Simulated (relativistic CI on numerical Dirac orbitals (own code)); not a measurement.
## Line list: Electric-dipole lines, Ds⁶⁵⁺

These numbers are calculated, not measured: Dirac-Coulomb-Breit CI, separate exchange-only KLI orbitals for each configuration, model QED (radiative potential, 1s self-energy scaled to tabulated hydrogen-like ionisation energies), unscaled Slater integrals (own radial code, finite nucleus).

CI space (outside the closed core [Ar] 3d10): 4s²4p⁶4d⁹, 4s²4p⁶4d⁸4f, 4s²4p⁵4d¹⁰, 4s²4p⁵4d⁹4f, 4s4p⁶4d¹⁰, 4s4p⁶4d⁹4f, 4s²4p⁶4d⁸5s, 4s²4p⁶4d⁷4f5s, 4s²4p⁶4d⁸5p, 4s²4p⁶4d⁸5d, 4s²4p⁵4d⁹5s, 4s²4p⁶4d⁷5s², 4s²4p⁶4d⁶4f5s², 4s²4p⁵4d⁷4f5s², 4s4p⁶4d⁷4f5s². Double excitations out of closed p, d and f shells are left out; levels of such configurations are missing from the list, as are those of other unlisted configurations, and high levels can miss mixing partners.

```tsv
λ vac (nm)	Lower	Upper	A (s⁻¹)	gf	Branching (%)
0.84434	4s²4p⁶4d⁹ ²D5/2 [1]	4s²4p⁶4d⁸5p ⁴D°3/2 [185]	1.88e+13	8.06e-01	99.6
0.84446	4s²4p⁶4d⁹ ²D5/2 [1]	4s²4p⁶4d⁸5p ²F°7/2 [184]	1.96e+13	1.67e+00	99.7
0.84685	4s²4p⁶4d⁹ ²D5/2 [1]	4s²4p⁶4d⁸5p ²D°5/2 [181]	1.32e+13	8.50e-01	99.5
1.0906	4s²4p⁶4d⁹ ²D3/2 [2]	4s²4p⁵4d¹⁰ ²P°1/2 [164]	5.72e+13	2.04e+00	100.0
2.1397	4s²4p⁵4d¹⁰ ²P°3/2 [29]	4s²4p⁵4d⁹4f ²D5/2 [150]	8.09e+12	3.33e+00	48.8
2.1632	4s²4p⁶4d⁹ ²D5/2 [1]	4s²4p⁶4d⁸4f ²P°3/2 [69]	1.61e+13	4.51e+00	100.0
2.1950	4s²4p⁶4d⁹ ²D5/2 [1]	4s²4p⁶4d⁸4f ²D°5/2 [60]	1.15e+13	5.01e+00	99.8
2.1968	4s²4p⁶4d⁹ ²D5/2 [1]	4s²4p⁶4d⁸4f ²F°7/2 [59]	1.23e+13	7.10e+00	100.0
2.2045	4s²4p⁶4d⁹ ²D3/2 [2]	4s²4p⁶4d⁸4f ²F°5/2 [83]	1.17e+13	5.12e+00	100.0
2.2211	4s²4p⁶4d⁹ ²D3/2 [2]	4s²4p⁶4d⁸4f ²P°3/2 [82]	3.04e+12	8.98e-01	100.0
2.2371	4s²4p⁶4d⁹ ²D3/2 [2]	4s²4p⁶4d⁸4f ²D°3/2 [79]	7.12e+12	2.14e+00	100.0
2.4525	4s²4p⁶4d⁸4f ²F°5/2 [3]	4s²4p⁵4d⁹4f ⁴D3/2 [97]	2.84e+12	1.02e+00	43.7
2.4595	4s²4p⁶4d⁸4f ⁴P°3/2 [4]	4s²4p⁵4d⁹4f ⁴P1/2 [99]	5.99e+12	1.09e+00	87.9
2.4665	4s²4p⁶4d⁸4f ²H°11/2 [20]	4s²4p⁵4d⁹4f ²G9/2 [120]	3.08e+12	2.81e+00	51.4
2.4681	4s²4p⁶4d⁸4f ⁴I°15/2 [15]	4s²4p⁵4d⁹4f ⁴H13/2 [116]	5.51e+12	7.04e+00	79.8
2.4706	4s²4p⁶4d⁸4f ²I°13/2 [6]	4s²4p⁵4d⁹4f ²H11/2 [100]	5.70e+12	6.26e+00	82.8
2.4745	4s²4p⁶4d⁸4f ⁴F°7/2 [5]	4s²4p⁵4d⁹4f ⁴F5/2 [96]	3.21e+12	1.77e+00	50.3
2.4758	4s²4p⁶4d⁸4f ⁴H°13/2 [18]	4s²4p⁵4d⁹4f ⁴G11/2 [118]	4.16e+12	4.59e+00	64.4
2.4826	4s²4p⁶4d⁸4f ⁴H°11/2 [9]	4s²4p⁵4d⁹4f ⁴G9/2 [101]	4.96e+12	4.58e+00	73.9
2.4829	4s²4p⁶4d⁸4f ²H°9/2 [12]	4s²4p⁵4d⁹4f ²G7/2 [104]	3.02e+12	2.23e+00	55.1
2.4850	4s²4p⁶4d⁸4f ⁴G°11/2 [24]	4s²4p⁵4d⁹4f ²G9/2 [123]	3.18e+12	2.95e+00	55.5
2.4916	4s²4p⁶4d⁸4f ⁴G°9/2 [7]	4s²4p⁵4d⁹4f ²G7/2 [98]	4.36e+12	3.25e+00	70.0
2.5948	4s²4p⁶4d⁸4f ⁴G°9/2 [7]	4s²4p⁵4d⁹4f ⁴G9/2 [89]	1.36e+12	1.37e+00	66.8
2.6092	4s²4p⁶4d⁸4f ²H°9/2 [12]	4s²4p⁵4d⁹4f ²H9/2 [95]	1.99e+12	2.03e+00	63.3
2.6315	4s²4p⁶4d⁸4f ²I°13/2 [6]	4s²4p⁵4d⁹4f ²I13/2 [87]	1.27e+12	1.85e+00	83.7
2.6512	4s²4p⁶4d⁸4f ⁴I°15/2 [15]	4s²4p⁵4d⁹4f ⁴I15/2 [102]	1.23e+12	2.07e+00	82.3
2.7272	4s²4p⁶4d⁹ ²D3/2 [2]	4s²4p⁶4d⁸4f ²D°3/2 [71]	2.52e+12	1.13e+00	99.8
2.7715	4s²4p⁶4d⁹ ²D3/2 [2]	4s²4p⁶4d⁸4f ²F°5/2 [70]	1.79e+12	1.24e+00	91.5
2.7768	4s²4p⁶4d⁹ ²D5/2 [1]	4s²4p⁶4d⁸4f ²F°7/2 [28]	1.69e+12	1.57e+00	100.0
2.7787	4s²4p⁶4d⁹ ²D5/2 [1]	4s²4p⁶4d⁸4f ²F°5/2 [27]	1.69e+12	1.18e+00	100.0
```

Terms are leading LS components. Brackets give the number of a level in order of energy, since labels repeat. The list gives strong lines, with weight on those to low levels, without lines whose two gauges differ by over a factor of 2.5, among the lowest 200 of 2742 levels, so that lines to higher ones, which can be the strongest, are missing. Levels whose partners in the same complex of configurations lie outside the list can be far off, and so can their lines. Rates are taken at the computed energies, electric ones in the length gauge.

At this charge energies of transitions that change n are usually good to better than 1 %, and those within a shell (Δn = 0) to a few per cent.

LS names give the leading component of a level, which can be under half, so a name can repeat, a term be missing and a line seem to break the LS rules.

Timing: the calculation behind this took 1.8 s on one thread of Arm Neoverse V2. The host was shared with other jobs.
